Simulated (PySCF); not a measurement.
The metal is changed in [M(H2O)6]3+. Isolated molecules, 0 K electronic values unless said otherwise. One relaxed conformer stands for each flexible species; it need not be the lowest. Multiplicities are imposed; where one is given, others were not computed.

The HOMO–LUMO gap from two functionals at the same geometries (r2SCAN-D4/def2-SVP), both in PySCF: PBE-D3(BJ)/def2-TZVP and TPSSh-D3(BJ)/def2-TZVP. 

| species | PBE-D3(BJ)/def2-TZVP (eV) |
|---|---|
| M = Sc, multiplicity 1 ([Sc(H2O)6]3+) | 5.54 |
| M = Rh, multiplicity 1 ([Rh(H2O)6]3+) | 2.51 |
| M = Ir, multiplicity 1 ([Ir(H2O)6]3+) | 3.06 |

Question: What does TPSSh-D3(BJ)/def2-TZVP give for each?

Answer: 
- M = Sc, multiplicity 1 ([Sc(H2O)6]3+): 6.97
- M = Rh, multiplicity 1 ([Rh(H2O)6]3+): 4.12
- M = Ir, multiplicity 1 ([Ir(H2O)6]3+): 4.57
Over these rows, drawn at random from the members with no instability flagged (it was tested for open shells, ions and some series alone), PBE minus TPSSh-D3(BJ): mean -1.52 eV, from -1.61 eV to -1.43 eV.
